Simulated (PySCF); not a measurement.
# Charge-transfer reorganisation: SMILES N#Cc1ccccc1Cl, C7H4ClN

Molfile (atoms numbered from 1):
```
C7H4ClN
     RDKit          3D

 13 13  0  0  0  0  0  0  0  0999 V2000
    3.3819    1.3710   -0.0677 N   0  0  0  0  0  0  0  0  0  0  0  0
    2.2822    1.0079   -0.0188 C   0  0  0  0  0  0  0  0  0  0  0  0
    0.9097    0.6077    0.0433 C   0  0  0  0  0  0  0  0  0  0  0  0
   -0.0989    1.5834    0.0925 C   0  0  0  0  0  0  0  0  0  0  0  0
   -1.4368    1.2124    0.1555 C   0  0  0  0  0  0  0  0  0  0  0  0
   -1.7810   -0.1402    0.1696 C   0  0  0  0  0  0  0  0  0  0  0  0
   -0.7936   -1.1215    0.1210 C   0  0  0  0  0  0  0  0  0  0  0  0
    0.5486   -0.7521    0.0581 C   0  0  0  0  0  0  0  0  0  0  0  0
    1.7660   -1.9687    0.0002 Cl  0  0  0  0  0  0  0  0  0  0  0  0
    0.1886    2.6374    0.0811 H   0  0  0  0  0  0  0  0  0  0  0  0
   -2.2136    1.9805    0.1944 H   0  0  0  0  0  0  0  0  0  0  0  0
   -2.8320   -0.4390    0.2196 H   0  0  0  0  0  0  0  0  0  0  0  0
   -1.0526   -2.1825    0.1318 H   0  0  0  0  0  0  0  0  0  0  0  0
  1  2  3  0
  2  3  1  0
  3  4  2  0
  4  5  1  0
  5  6  2  0
  6  7  1  0
  7  8  2  0
  8  9  1  0
  8  3  1  0
  4 10  1  0
  5 11  1  0
  6 12  1  0
  7 13  1  0
M  END
```

Theory: UKS PBE0/def2-SV(P) four-point reorganisation energy, gas phase (PySCF 2.14.0). Geometry: PBE0/def2-SV(P).

**Question.** What is the inner reorganisation energy for hole transfer, with the ionisation energy?

**Answer.** λ = 0.142 (surface of the oxidised species) + 0.147 (surface of the starting species) = 0.289 eV. The ionisation energy is 9.50 eV vertical and 9.36 eV adiabatic without zero-point energy; at the relaxed geometry of the oxidised species the two energies differ by 9.21 eV. Largest bond changes: C8–Cl9 1.722 → 1.666 Å, C8–C3 1.407 → 1.457 Å, C5–C6 1.396 → 1.427 Å, C7–C8 1.393 → 1.415 Å, C6–C7 1.393 → 1.375 Å. ⟨S²⟩ of the relaxed oxidised species 0.769.

**Question.** What is the inner reorganisation energy for electron transfer, with the electron affinity?

**Answer.** λ = 0.193 (surface of the reduced species) + 0.194 (surface of the starting species) = 0.387 eV. The electron affinity is -0.02 eV vertical and 0.18 eV adiabatic without zero-point energy; at the relaxed geometry of the reduced species the two energies differ by 0.37 eV. Largest bond changes: C3–C4 1.404 → 1.450 Å, C8–C3 1.407 → 1.446 Å, C2–C3 1.431 → 1.397 Å, C8–Cl9 1.722 → 1.755 Å, C6–C7 1.393 → 1.419 Å. ⟨S²⟩ of the relaxed reduced species 0.767.

The highest occupied orbital of the reduced species is unbound in this basis, so its energies are rough.

Time and hardware: the PySCF run behind this (13 atoms in its input) needed 4.6 s (wall time) on one thread of Arm Neoverse V1, with a peak memory of 0.62 GiB. The host was shared, so the time is rough.
